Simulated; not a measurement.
Results of a calculation; reference values are marked as such.
Ra LVIII, configuration [Ar] 3d10 4s2 4p1 (the NIST ground configuration).

Level of theory: scalar-relativistic Kohn-Sham, exchange-only LDA, spin-polarised, spherical densities, point nucleus; open shells are filled with parallel spins first (spin-orbit coupling, left out, can overturn this in heavy ions) (a radial shooting solver on a logarithmic mesh with Libxc functionals).

Energy parts (hartree):
part                   energy
total             -22322.5452
kinetic            26202.1073
electron-nucleus  -51978.3155
Hartree             3742.3429
exchange            -288.6799

Orbitals (lengths in bohr, moments of r in powers of bohr; r(max) is where P^2 peaks):
| orbital | occ. | eigenvalue (hartree) | r(max) |
|---|---|---|---|
| 1s up | 1 | -3950.886 | 0.008778 |
| 1s down | 1 | -3950.829 | 0.008778 |
| 2s up | 1 | -824.4441 | 0.05160 |
| 2s down | 1 | -824.4090 | 0.05160 |
| 2p up | 3 | -713.8778 | 0.04359 |
| 2p down | 3 | -713.8311 | 0.04359 |
| 3s up | 1 | -289.2889 | 0.1445 |
| 3s down | 1 | -289.2330 | 0.1445 |
| 3p up | 3 | -257.9267 | 0.1458 |
| 3p down | 3 | -257.8639 | 0.1458 |
| 3d up | 5 | -230.1991 | 0.1183 |
| 3d down | 5 | -230.1433 | 0.1183 |
| 4s up | 1 | -142.4300 | 0.3036 |
| 4s down | 1 | -142.1458 | 0.3034 |
| 4p up | 1 | -130.5533 | 0.3156 |
| 4p down | 0 | -130.2646 | 0.3154 |

The highest occupied level is 4p up at -3552.5 eV. The density falls to 0.001 e/bohr^3 at r = 0.77 bohr.

Timing: the run behind this took 0.18 s of wall time on one thread (processor not recorded).
